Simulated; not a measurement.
C6H4OZr (`C#[C][Zr]([OH])([C]#C)[C]#C`). Total charge 0; spin multiplicity 1. Zr takes the def2 core potential.

```xyz
12

C    -0.289   -2.551    2.042
C    -0.349   -1.560    1.339
Zr   -0.390    0.205    0.052
O    -2.047    1.076    0.270
C    -0.176   -0.384   -2.041
C    -0.020   -0.727   -3.197
C     1.209    1.583    0.613
C     2.127    2.321    0.915
H    -0.234   -3.421    2.657
H    -2.884    1.518    0.382
H     0.121   -1.029   -4.211
H     2.934    2.967    1.179
```

(1) List the harmonic frequencies (cm⁻¹, unscaled) at PBE0-D4/def2-TZVP. (Best estimate.)

(2) Is this a minimum?

(3) Give the ideal-gas thermochemistry at 298.15 K and 1 bar (rigid rotor, harmonic oscillator; point group C3v, symmetry number 3).

(4) Rotational constants (cm⁻¹)?

Results:

(1) Computed: 56, 56, 62, 103, 103, 142, 192, 192, 223, 223, 223, 235, 236, 426, 459, 459, 727, 728, 728, 733, 733, 733, 753, 2078, 2078, 2081, 3450, 3450, 3450, 3990.

(2) Yes, all 30 modes are real.

(3) Zero-point energy 174.1 kJ/mol; H(298) − E = 209.7 kJ/mol; entropy 462.7 J/(mol·K), of which translation 173.8, rotation 116.0, vibration 172.9; G(298) − E = 71.8 kJ/mol. Modes under 100 cm⁻¹ are hindered rotations or soft bends, so the harmonic entropy is rough.

(4) 0.04044, 0.0404, 0.02917.

Wall-clock times of runs on this molecule (12 atoms): PBE0-D4/def2-TZVP relaxation, 25 s; PBE0-D4/def2-TZVP vibrational analysis, 3 min. They ran on one NVIDIA H100 GPU, with 2 threads of AMD EPYC 7R13. The hosts and some GPUs were shared with other jobs. The program was a development build.
